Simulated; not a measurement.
Values are calculated unless marked as measured or tabulated.
Species: U LIX. Configuration: [Ar] 3d10 4s2 4p4 (the NIST ground configuration). Level of theory: scalar-relativistic Kohn-Sham, LDA (Slater exchange, VWN5 correlation), spin-polarised, spherical densities, finite nucleus; open shells are filled with parallel spins first (spin-orbit coupling, left out, can overturn this in heavy ions); Fermi nuclear charge, rms radius 5.8571 fm (a radial shooting solver on a logarithmic mesh with Libxc functionals).

Unscreened Slater integrals over Kohn-Sham orbitals (eV). They are taken over the spin-up orbitals. Empty in this configuration: 4d.

F0(4p,4p): 80.773
F2(4p,4p): 41.747
F0(4p,4s): 82.381
G1(4p,4s): 55.042
F0(4p,3d): 102.01
F2(4p,3d): 30.184
G1(4p,3d): 9.7534
G3(4p,3d): 9.9540
F0(4p,4d): 81.215
F2(4p,4d): 41.259
G1(4p,4d): 50.783
G3(4p,4d): 32.725
F0(4s,4s): 84.181
F0(4s,3d): 105.00
G2(4s,3d): 10.434
F0(4s,4d): 82.920
G2(4s,4d): 41.045
F0(3d,3d): 182.61
F2(3d,3d): 93.704
F4(3d,3d): 60.448
F0(3d,4d): 104.31
F2(3d,4d): 32.253
F4(3d,4d): 16.484
G0(3d,4d): 10.141
G2(3d,4d): 13.208
G4(3d,4d): 10.497
F0(4d,4d): 81.969
F2(4d,4d): 41.537
F4(4d,4d): 28.376

Derived for the open shells (J is the average intra-shell exchange parameter used in DFT+U). 4p: J = F2/5 = 8.349 eV.

Time and hardware: the run behind this took 0.17 s of wall time on one thread (processor not recorded).
